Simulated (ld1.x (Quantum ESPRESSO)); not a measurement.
# lanthanum (La): ultrasoft pseudisation with PBE, fully relativistic reference atom.

lanthanum, ultrasoft, made with ld1.x (Quantum ESPRESSO) 7.5 (PBE, fully relativistic). Core [Kr] 4d10, reference 4f0 5s2 5p6 5d1 6s1.75 6p0.25. Waves: 5s (bound): rcut 2.00, rcutus 2.25 bohr; 6s (bound): rcut 2.00, rcutus 2.25 bohr; 5p (bound): rcut 2.60, rcutus 2.85 bohr; 6p (bound): rcut 2.60, rcutus 2.85 bohr; 5d (bound): rcut 3.90, rcutus 4.15 bohr; 5d channel at 2.35 Ry: rcut 3.90, rcutus 4.15 bohr; 4f (bound, empty): rcut 1.35, rcutus 1.50 bohr; 4f channel at 1.65 Ry: rcut 1.35, rcutus 1.50 bohr. Local part: all-electron potential smoothed inside 1.75 bohr (lloc = -1). Core correction: none. Augmentation charge: PSQ, radius 1.00 bohr.

Open shells are filled in proportion to 2j + 1 (rel_dist='average').

All-electron outer shells of the reference configuration (PBE, scalar-relativistic, ld1.x):

```tsv
shell	level (eV)	outermost node (bohr)	outermost maximum (bohr)
4p	-200.29	0.34	0.63
4d	-104.14	0.32	0.68
5s	-39.21	0.77	1.41
5p	-22.68	0.83	1.58
4f	-4.63	–	0.75
6s	-3.84	1.86	3.79
5d	-3.32	0.95	2.21
6p	-1.49	2.20	4.93
```

Q: Does the generator finish with these settings?

A: No. ld1.x (Quantum ESPRESSO) 7.5 stopped with "find_q: problem finding q": no Bessel wave vectors were found that match the logarithmic derivative at the chosen radius.

The run behind this lasted 0.22 s of wall time on one thread (processor not recorded).
